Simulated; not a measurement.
The numbers below are computed, except where a source is named.
Excited configurations of Fr I: one electron is placed in a higher orbital outside [Rn]. The ground configuration is [Rn] 7s1. Code: a radial shooting solver on a logarithmic mesh with Libxc functionals. Model: Dirac Kohn-Sham, PBEsol, spin-unpolarised, spherical densities, point nucleus; open shells fill j = l - 1/2 first. Excitation = E - E(ground); binding = E(ion) - E, where the ion is the core of charge +1; n* = 1/sqrt(2 binding) in atomic units, and the quantum defect is n - n*.

| outer orbital | excitation (eV) | binding (eV) | n* | quantum defect | <r> (bohr) |
|---|---|---|---|---|---|
| 5f5/2 | 3.067 | 0.905 | 3.878 | 1.122 | 17.34 |
| 6d3/2 | 1.875 | 2.096 | 2.548 | 3.452 | 6.983 |
| 6f5/2 | 3.345 | 0.627 | 4.658 | 1.342 | 29.22 |
| 7p1/2 | 1.437 | 2.535 | 2.317 | 4.683 | 7.529 |
| 7d3/2 | 2.713 | 1.258 | 3.288 | 3.712 | 14.37 |
| 7f5/2 | 3.517 | 0.455 | 5.469 | 1.531 | 43.71 |

The Delta-SCF ionisation energy is 3.971 eV (NIST Atomic Spectra Database: 4.073 eV, measured). Self-interaction in the functional shifts the binding energies and quantum defects, so they are the method's values and not measured ones. Spin polarisation and multiplet splitting are left out, so open shells lie too high by an amount that depends on their filling.

Beside tabulated values, note that spin-unpolarised runs miss the spin-polarisation part of the exchange energy of open shells.

Time and hardware: 8 timed runs behind this needed 0.24 to 0.42 s of wall time each (median 0.3 s), on one thread (processor not recorded).
